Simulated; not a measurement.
`CCOB(F)Cl` + `CC1BC1` → `CCOBF` + `C[C@@H]1B[C@H]1Cl`  (redistribution)

Program: an electronic-structure code. Geometries: PBE0-D4/def2-TZVP. ΔE: electronic, gas phase. CCSD(T)/CBS is the MP2 limit (def2-TZVPP, def2-QZVPP) plus CCSD(T) − MP2 in def2-TZVPP, frozen cores. Functionals use def2-TZVPP. B3LYP here is the variant with VWN-RPA as its local correlation; programs differ in this. Each species was taken in one conformer, which may not be the lowest.

```csv
level,ΔE (kJ/mol)
B3LYP,142.5
CCSD/def2-TZVPP,149.4
```

Task: What does CCSD(T)/CBS give? (An estimate is asked.)

Result: the program gave: +146.9 kJ/mol. The listed levels differ from it by -4.4, 2.5 kJ/mol.

Largest T1 diagnostic among the species: 0.012.

From PBE to PBE0 (25 % exact exchange), in def2-TZVPP and without D4, ΔE moves by +5.4 kJ/mol.

CCSD(T)/CBS has its own doubt, a few kJ/mol and more with outer-core shells, so smaller differences from it don't rank the levels.

Wall-clock times of runs on species here: PBE0-D4/def2-TZVP vibrational analysis (3 runs), 2 to 4 min each. They ran on 2 to 4 threads of AMD EPYC 7B13 or Arm Neoverse N1 (where recorded). Some shared hosts; development build.
